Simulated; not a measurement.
The numbers below are computed, except where a source is named.
All-electron atom: Po IX in [Xe] 4f14 5d8 (the NIST ground configuration).

Level of theory: scalar-relativistic Kohn-Sham, r2SCAN, spin-polarised, spherical densities, finite nucleus; open shells are filled with parallel spins first (spin-orbit coupling, left out, can overturn this in heavy ions); meta-GGA in the generalised Kohn-Sham scheme; Fermi nuclear charge, rms radius 5.5628 fm (a radial shooting solver on a logarithmic mesh with Libxc functionals).

Energy parts (hartree):
part                       energy
total                 -22171.2924
kinetic                25222.4040
electron-nucleus      -55154.1039
Hartree                 8159.9461
exchange-correlation    -399.5386

Orbitals (lengths in bohr, moments of r in powers of bohr; r(max) is where P^2 peaks; r(90%) holds 90 % of the orbital's charge):
orbital  occ.  eigenvalue (hartree)  r(90%)      <r^2>    r(max)
1s down     1             -3433.824  0.0285  0.0003357  0.009479
1s up       1             -3433.823  0.0285  0.0003357  0.009479
2s up       1             -624.4011   0.102   0.005074   0.05523
2s down     1             -624.3854   0.102   0.005074   0.05523
2p up       3             -533.2975  0.0975   0.004360   0.04622
2p down     3             -533.2849  0.0975   0.004359   0.04622
3s up       1             -155.1863   0.247    0.03253    0.1557
3s down     1             -155.1835   0.247    0.03253    0.1557
3p up       3             -129.1420   0.256    0.03392    0.1564
3p down     3             -129.1380   0.256    0.03392    0.1564
3d up       5             -103.2999   0.240    0.02816    0.1276
3d down     5             -103.2899   0.240    0.02816    0.1276
4s up       1             -39.57512   0.529     0.1543    0.3495
4s down     1             -39.56301   0.529     0.1543    0.3495
4p up       3             -31.00377   0.571     0.1770    0.3693
4p down     3             -30.99371   0.571     0.1770    0.3694
4d up       5             -21.27356   0.614     0.1973    0.3746
4d down     5             -21.26122   0.614     0.1973    0.3747
4f up       7             -10.61134   0.674     0.2177    0.3352
4f down     7             -10.59555   0.673     0.2170    0.3352
5s up       1             -10.53933    1.14     0.7245    0.7527
5s down     1             -10.46783    1.14     0.7213    0.7507
5p up       3              -8.06074    1.29     0.9164    0.8348
5p down     3              -7.97632    1.29     0.9134    0.8328
5d up       5              -5.18062    1.57      1.324    0.9703
5d down     3              -5.09035    1.58      1.329    0.9689

The highest occupied level is 5d down at -138.52 eV. For comparison, the ionisation energy in NIST's Atomic Spectra Database is 146 eV (theoretical). In exact Kohn-Sham theory the highest level is minus the ionisation energy; the functional's error, spin-orbit coupling or QED terms that a run lacks, the filling of open shells and the uncertainty of a tabulated value can all part the two. The electron density at the nucleus is 3.486e+06 e/bohr^3 (large components only). The density falls to 0.001 e/bohr^3 at r = 2.50 bohr. Summed over all electrons, <r^2> = 24.52 bohr^2, which gives a Langevin (diamagnetic) susceptibility term of -19.4 x 10^-6 cm^3/mol. Spin moment in Bohr magnetons: 2.

Time and hardware: the calculation behind this took 0.24 s of wall time on one thread (processor not recorded).
